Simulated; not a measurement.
Values are calculated unless marked as measured or tabulated.
Problem. The mean radii <r> (bohr) of the occupied orbitals of an atom or ion are listed with their occupations. Level of theory: Dirac Kohn-Sham, PBE, spin-unpolarised, spherical densities, finite nucleus; Fermi nuclear charge, rms radius of each element as measured or else 0.836 A^(1/3) + 0.57 fm (a radial shooting solver on a logarithmic mesh with Libxc functionals).

orbital  occ.      <r>
1s1/2       2  0.01261
2s1/2       2  0.05203
2p1/2       2  0.04177
2p3/2       4  0.05270
3s1/2       2   0.1358
3p1/2       2   0.1271
3p3/2       4   0.1467
3d3/2       4   0.1260
3d5/2       6   0.1317
4s1/2       2   0.2937
4p1/2       2   0.2909
4p3/2       4   0.3287
4d3/2       4   0.3234
4d5/2       6   0.3344
4f5/2       6   0.3189
4f7/2       8   0.3242
5s1/2       2   0.6018
5p1/2       2   0.6215
5p3/2       4   0.7010
5d3/2       4   0.7710
5d5/2       6   0.7981
6s1/2       2    1.300
6p1/2       2    1.427
6p3/2       4    1.639
5f5/2       6    1.105
5f7/2       1    1.131

Name the element and its charge. Open shells, if any, fill j = l - 1/2 first.

Solution. Z = 97, berkelium, charge +4: Bk4+ in [Rn] 5f7. The 1s radius gives Z: for a bare nucleus <r> = (2 gamma + 1)/(2Z) with gamma = sqrt(1 - (Z/c)^2), 0.01244 bohr for Z = 97, and screening makes it slightly larger (0.01261 here). The occupations add up to 93, and the charge is Z minus that.

Run time: the run behind this took 0.22 s (wall time) on one thread (processor not recorded).
